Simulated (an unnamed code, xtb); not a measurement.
## Two structures of C2FLiMg

We compare X, `[Li][C]#[C][Mg][F]`, a singlet, with Y, a singlet given by its coordinates. Both are isolated molecules in the gas phase, relaxed with PBE-D3(BJ)/def2-SVP.

X (Å):

```yaml
atoms:
  - { symbol: C, position_ang: [0.0000, 0.0000, -1.5313] }
  - { symbol: C, position_ang: [0.0000, 0.0000, -0.2739] }
  - { symbol: F, position_ang: [0.0000, 0.0000, 3.5056] }
  - { symbol: Li, position_ang: [0.0000, 0.0000, -3.4250] }
  - { symbol: Mg, position_ang: [0.0000, 0.0000, 1.7246] }
```

Y (Å):

```tsv
atom	x (Å)	y (Å)	z (Å)
C	1.4798	0.0535	1.1985
C	0.7993	0.9214	0.5484
F	-1.4232	-0.6072	-0.6648
Li	-0.8433	1.1474	-0.6309
Mg	0.0041	-1.0999	0.4218
```

Close contacts (Å): C1–C2 1.28, C1–Mg5 2.03, C2–Li4 2.03, C2–Mg5 2.18, F3–Li4 1.85, F3–Mg5 1.86, Li4–Mg5 2.62.

Energies in hartree; the thermal terms are from PBE-D3(BJ)/def2-SVP harmonic frequencies (ideal gas, rigid rotor, one conformer each, 600 K, 1 atm) and include the zero-point energy:

|  | X | Y |
| --- | --- | --- |
| E, CCSD(T)/def2-TZVPP | −383.153637 | −383.151763 |
| zero-point energy | 0.011105 | 0.011334 |
| H(600 K) − E | 0.029679 | 0.028335 |
| G(600 K) − E | −0.057979 | −0.056548 |

Task: Work out ΔE, ΔE₀, ΔH and ΔG for X → Y in kJ/mol (1 Eh = 2625.50 kJ/mol) and the equilibrium ratio [Y]/[X].

Result: 1. ΔE = −383.151763 − (−383.153637) = +0.001874 Eh = +4.92 kJ/mol.
2. ΔE₀ = ΔE + ΔZPE = +0.001874 + (+0.000229) Eh = +5.52 kJ/mol.
3. ΔH = ΔE + (−0.001344) Eh = +1.39 kJ/mol.
4. ΔG = ΔE + (+0.001431) Eh = +8.68 kJ/mol, so ΔS = (ΔH − ΔG)/T = −12.1 J/(mol K).
5. kT = 1.9001 mEh, so K = [Y]/[X] = exp(−ΔG/kT) = exp(−1.74) ≈ 0.18.

Structure X is favoured at this temperature. An error of 4 kJ/mol in ΔG would change K by a factor of 2.2. Mirror images and further conformers aren't counted.

Other levels gave ΔE = +7.5 (PBE-D3(BJ)/def2-SVP); +22.0 (HF/def2-TZVPP); +8.8 (MP2/def2-TZVPP) kJ/mol. The correlated steps freeze 4 core orbitals; the last core shell of Li and Mg is correlated, in a basis made for valence electrons. Programs: unnamed code.

Run times: 12 timed runs behind this (inputs of 5 atoms) needed 0.56 to 90 s of wall time each (median 15 s), on one thread of AMD EPYC (Zen 3). The hosts were shared with other jobs. The unnamed code was a development build.
